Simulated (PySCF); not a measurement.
PySCF input:

```python
from pyscf import gto, scf, dft

mol = gto.M(
    atom='''
    C    -0.01841796   -0.01463781   -0.58537806
    O     0.13896265    0.04111335    0.57449014
    H    -1.00119339   -0.24107996   -1.08365280
    ''',
    basis='def2-tzvpd',
    charge=0,
    spin=1,
    verbose=4,
)

mf = dft.UKS(mol, xc='pw6b95').density_fit(auxbasis='def2-universal-jkfit')
mf.grids.level = 3
mf.conv_tol = 1e-9
mf.max_cycle = 100
mf.max_memory = 1500
mf.kernel()
if not mf.converged:
    mf = mf.newton()
    mf.kernel(mf.make_rdm1())
for _ in range(2):
    mo, _, stable, _ = mf.stability(return_status=True)
    if stable:
        break
    mf.kernel(mf.make_rdm1(mo, mf.mo_occ))
mf.analyze()
```

### Question
Predict the final energy.

### Answer
-114.03236 Eh (PW6B95/def2-TZVPD).
